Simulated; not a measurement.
Input (PBE/def2-TZVPD):

Input:
```yaml
crystal:
  periodic: [false, false, false]
  atoms:
    - {symbol: O, position_ang: [-0.00000000, -0.00000000, -1.13481261]}
    - {symbol: C, position_ang: [0.00000000, 0.00000000, 0.04054995]}
    - {symbol: N, position_ang: [0.00000000, 0.00000000, 1.26217160]}
basis:
  gaussian:
    orbitals: def2-TZVPD
hamiltonian:
  xc: {name: PBE}
total_charge: 1
magnetization: {spin_polarized: true, initial_magnetization: 2}
```

Output:

```
WARN dft: RAYON_NUM_THREADS=1 ignored (pool sized by the plan → 1); use --threads N
Functional definition: PBE
integrals: 0.02 GiB planned
537 factors; their error is unknown
mean field: 0.31 GiB planned
mean field evaluation 1: about -4549.6377 eV, gradient 4.7e1 eV
mean field evaluation 2: about -4498.1557 eV, gradient 1.1e2 eV
mean field evaluation 4: about -4556.4039 eV, gradient 7.9e0 eV
mean field evaluation 8: about -4556.6717 eV, gradient 4.7e-2 eV
mean field evaluation 16: about -4556.6678 eV, gradient 4.1e-6 eV
mean field -4556.66775193 eV, -167.4544512633 hartree, gradient 4.2e-6 eV, S^2 2.018600; 0 other end points of the search recorded, 0 dependent functions left out
reference -4556.66777701 eV, -167.4544521847 hartree; 11, 9 occupied and 103, 105 virtual orbitals, 537 factors
Total energy: -4556.66777701 eV, -167.4544521847 hartree
```
